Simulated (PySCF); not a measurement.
B(F)(Me)2(OH2) (C₂H₈BFO), SMILES CB(F)C.O (of its parts, which are bonded in the computed structure), neutral, multiplicity 1.

The structure is a stationary point at B3LYP-D3(BJ)/def2-SVP. The structure was generated by enumeration; whether it is a known compound was not checked.

All values below come from r2SCAN/def2-TZVP (PySCF).

Symmetry labels are those of the subgroup Cs that the program uses (full group Cs).

Computed valence orbital energies around the gap with their symmetry:
```
orbital  symmetry  energy (eV)
-------  --------  -----------
HOMO−7         A"       -10.39
HOMO−6         A'       -10.06
HOMO−5         A'        -9.37
HOMO−4         A"        -9.17
HOMO−3         A'        -9.09
HOMO−2         A"        -8.82
HOMO−1         A'        -8.18
HOMO           A"        -6.80
LUMO           A'        -0.11
LUMO+1         A'         1.60
LUMO+2         A"         1.66
LUMO+3         A'         2.24
```
